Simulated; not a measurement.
Calculated with an electronic-structure code (gas phase, PBE0-D4/def2-TZVP geometries, no zero-point term in ΔE). CCSD(T)/CBS is the MP2 limit (def2-TZVPP, def2-QZVPP) plus CCSD(T) − MP2 in def2-TZVPP, frozen cores. DFT in def2-TZVPP.

Consider the formal exchange of groups at the Si–C bond: `[SiH3]C1B[SiH2][SiH2]1` + `C1[SiH2]N[SiH2]1` → `[SiH3]C1[SiH2]N[SiH2]1` + `B1C[SiH2][SiH2]1`.

```tsv
species	PBE0 energy (Eh)
`[SiH3]C1B[SiH2][SiH2]1`	-936.40278
`C1[SiH2]N[SiH2]1`	-675.80101
`[SiH3]C1[SiH2]N[SiH2]1`	-966.38464
`B1C[SiH2][SiH2]1`	-645.82043
```

Problem. Work out ΔE.

Solution. ΔE = (-966.38464) + (-645.82043) − (-936.40278) − (-675.80101) = -0.00128 Eh = -0.8 kcal/mol. CCSD(T)/CBS gives -0.4 kcal/mol.

Largest T1 diagnostic among the species: 0.015.

Wall-clock times of runs on species here: CCSD(T)/def2-TZVPP single point (4 runs), 8.8 to 18 min each. They ran on 2 to 4 threads of Arm Neoverse V1 or Arm Neoverse V2. Shared hosts; development build.
